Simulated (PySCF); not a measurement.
A survey of ²⁹Si NMR shifts

In vacuum, fast rotation and ring inversion assumed for equivalent nuclei, no relativistic terms, single conformer. Structure optimised with PBE0-D3(BJ)/def2-SVP; σ from GIAO-PBE0/pcSseg-1; PySCF 2.14.

Shieldings were converted by a linear fit to measured shifts: ²⁹Si (scatter 9.7 ppm rms, 23.4 ppm with the 5 outliers that the fit left out vs TMS, solution or neat liquid). Occasional misses reach two or three times the rms, and more in compound classes unlike the fitted ones.

Task: Give the ²⁹Si shifts of `CCC[SiH2]C`, `NC[SiH2]C([SiH3])[SiH3]`, `FC(F)=C(F)[SiH2][CH2][GeH3]`, `N[SiH2]B(O)O`.

Result: 
| compound | environment | δ (ppm) |
| --- | --- | --- |
| CCC[SiH2]C | silicon bonded to 2 C, 2 H | -44.1 |
| [NH2:1][CH2:2][SiH2:3][CH:4]([SiH3:5])[SiH3:6] | Si3: silicon bonded to 2 C, 2 H | -39.5 |
| [NH2:1][CH2:2][SiH2:3][CH:4]([SiH3:5])[SiH3:6] | Si5/6: silicon bonded to C, 3 H (×2) | -66.2 |
| FC(F)=C(F)[SiH2][CH2][GeH3] | silicon bonded to 2 C, 2 H | -49.4 |
| N[SiH2]B(O)O | silicon bonded to B, N, 2 H | -57.8 |

Task: Order these by ²⁹Si shift, lowest first.
A. FB(F)[SiH2]C(F)=C(F)F
B. CC(C)(C)[SiH2]C(F)=C(F)F
C. C[S+](C)[AlH2-][NH][SiH3]

Result: A (-87.1 ppm, silicon bonded to C, B, 2 H), C (-59.6 ppm, silicon bonded to N, 3 H), B (-43.0 ppm, silicon bonded to 2 C, 2 H).

Relativistic effects, spin–orbit coupling among them, are left out; they matter for the fourth-row atoms present and their neighbours.

Cost: 7 timed runs behind this (PBE0/pcSseg-1 NMR shielding; inputs of 11 to 21 atoms) took 14 to 53 s of wall time each (median 47 s), on one thread of various Arm Neoverse processors (where recorded). Some hosts were shared, so the times are rough.
